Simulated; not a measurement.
Charge is removed step by step from the 4s down level of neutral francium, starting from [Ar] 3d10 4s(up 1, down 1) 4p6 4d10 4f14 5s2 5p6 5d10 6s2 6p6 7s1. Calculated with a radial shooting solver on a logarithmic mesh with Libxc functionals: scalar-relativistic Kohn-Sham, PBE, spin-polarised, spherical densities, finite nucleus; open shells are filled with parallel spins first (spin-orbit coupling, left out, can overturn this in heavy ions); Fermi nuclear charge, rms radius 5.6951 fm. At the starting occupation the eigenvalue is -1106.1 eV. Estimate the energy to remove one whole electron from this level, the eigenvalue at the end, and how far E(n) bends from a straight line.

Answer. Delta-SCF 1122.2 eV; final eigenvalue -1141.6 eV; the deviation from the straight line is -4.431 eV at 0.5 electron removed, the largest on the grid computed. Slater's transition state (half an electron removed) gives 1123.6 eV. Integrating minus the eigenvalue over the occupation (Janak's theorem) gives 1123.7 eV. In this scalar-relativistic scheme the density is built from large components alone, so the theorem holds only approximately. The mean slope of the eigenvalue, de/dn, is 35.4 eV per electron.

Time and hardware: 11 timed runs behind this needed 0.4 to 0.42 s of wall time each (median 0.41 s), on one thread of Arm Neoverse N1. The hosts were shared, so the times are rough.
